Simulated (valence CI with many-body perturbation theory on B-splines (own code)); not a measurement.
Missing levels of Mc⁴³⁺

Method: relativistic CI+MBPT: four valence electrons over a frozen Dirac-Fock core [Xe] 4f14, radial functions for each j: 7 s, 7 p, 8 d, 6 f, 4 g, 1 h, with the one-electron correlation potential Σ1, the two-electron term Σ2, the three-electron term Σ3, Breit, model QED; selected CI, second order for the rest, scaled by the run's own slope (own B-spline code, finite nucleus).

No measured spectrum was set against this ion. As an estimate, large intervals hold to a few tenths of a per cent, small ones and those within an open d or f shell to about a per cent. Excitations out of the core, of the other parity, are not computed and may begin above about 140 eV (a cautious bound); beyond it only levels of the ground parity were kept, without lifetimes. The start configuration was taken from a lighter ion of the sequence.

| Level | E (cm⁻¹) |
| --- | --- |
| (5d3/2^4) J=0 | 0 |
| (5d3/2^3 5d5/2) J=1 | 355390 |
| (5d3/2^3 5d5/2) J=4 | ? |
| (5d3/2^3 5d5/2) J=2 | ? |
| (5d3/2^3 5d5/2) J=3 | ? |
| (5d3/2^2 5d5/2^2) J=2 [a] | 733750 |
| (5d3/2^2 5d5/2^2) J=0 [a] | ? |
| (5d3/2^2 5d5/2^2) J=4 [a] | 746580 |
| (5d3/2^2 5d5/2^2) J=3 [a] | 749540 |
| (5d3/2^2 5d5/2^2) J=5 | 762080 |
| (5d3/2^2 5d5/2^2) J=6 | ? |
| (5d3/2^2 5d5/2^2) J=1 | 774260 |
| (5d3/2^2 5d5/2^2) J=3 [b] | 781180 |
| (5d3/2^2 5d5/2^2) J=4 [b] | 786930 |
| (5d3/2^2 5d5/2^2) J=2 [b] | 789450 |
| (5d3/2^2 5d5/2^2) J=2 [c] | 823420 |
| (5d3/2^2 5d5/2^2) J=4 [c] | 836660 |
| (5d3/2^2 5d5/2^2) J=2 [d] | ? |
| (5d3/2^2 5d5/2^2) J=0 [b] | 919380 |
| (5d3/2 5d5/2^3) J=4 [a] | 1127000 |

Levels are named by their leading jj configuration (3d3/2^4 stands for four electrons in 3d with j = 3/2), which in mixed levels can hold well under half, so a name can repeat and another be missing. Letters in brackets count levels of one name in rising energy.

Question: The levels stand in rising order. What does the calculation give for the missing energies?

Answer: (5d3/2^3 5d5/2) J=4 391540; (5d3/2^3 5d5/2) J=2 399880; (5d3/2^3 5d5/2) J=3 407770; (5d3/2^2 5d5/2^2) J=0 [a] 735840; (5d3/2^2 5d5/2^2) J=6 773030; (5d3/2^2 5d5/2^2) J=2 [d] 872110.

Cost: the calculation behind this took 1.9 min of wall time on one thread of Intel Xeon at 2.3 GHz. The host was shared with other jobs, which can slow a run.
